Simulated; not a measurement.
Reactions of `C[SiH](Cl)S[SiH](F)Cl`.

Gas-phase electronic energies from the program, PBE0-D4/def2-TZVP geometries. CBS: MP2 limit from def2 TZ/QZ plus the TZ coupled-cluster correction, frozen cores. This one scheme is used for every species. DFT in def2-TZVPP. B3LYP here is the variant with VWN-RPA as its local correlation; programs differ in this. Open shells (•) are unrestricted, without spin–orbit coupling. Elements past krypton have def2 core potentials. For I outer-core shells are correlated without core-valence functions, which leaves a few kJ/mol of doubt a bond. One conformer a species, not always the lowest.

```
                                                               reaction  B3LYP-D4 (eV)  r2SCAN-D4 (eV)  PBE-D4 (eV)  CCSD(T)/CBS(def2) (eV)
`C[Si@@H](Cl)S[Si@@H](F)Cl` → `[CH2]` (triplet) + `F[SiH](Cl)S[SiH2]Cl`           5.04            4.92         5.19                    5.13
         `C[Si@@H](Cl)S[Si@@H](F)Cl` + H₂ → `F[SiH](Cl)S[SiH2]Cl` + CH₄          -0.12           -0.07        -0.07                   -0.09
       `C[Si@@H](Cl)S[Si@@H](F)Cl` + HI → `F[SiH](Cl)I` + `C[SiH](S)Cl`          -0.07           -0.09        -0.09                   -0.12
           `C[Si@@H](Cl)S[Si@@H](F)Cl` → `C[SiH]([S])Cl`• + `F[SiH]Cl`•           3.96            3.98         4.02                    4.24
           `C[Si@@H](Cl)S[Si@@H](F)Cl` → `F[SiH]([S])Cl`• + `C[SiH]Cl`•           3.94            3.95         4.01                    4.21
```

Largest T1 diagnostic: 0.013, for `F[SiH]Cl`•.

Wall times of runs on species here (2 to 12 atoms): PBE-D4/def2-TZVPP single point (12 runs), 0.1 to 12 s each on 2 to 4 threads, plus one NVIDIA H100 GPU for 2 of the runs; PBE0-D4/def2-TZVP vibrational analysis (10 runs), 0.15 s to 2.6 min each on 2 to 4 threads. They ran on AMD EPYC 7R13 or Intel Xeon 6975P-C (where recorded). Some hosts and some GPUs were shared, so the times are rough. The program was a development build.
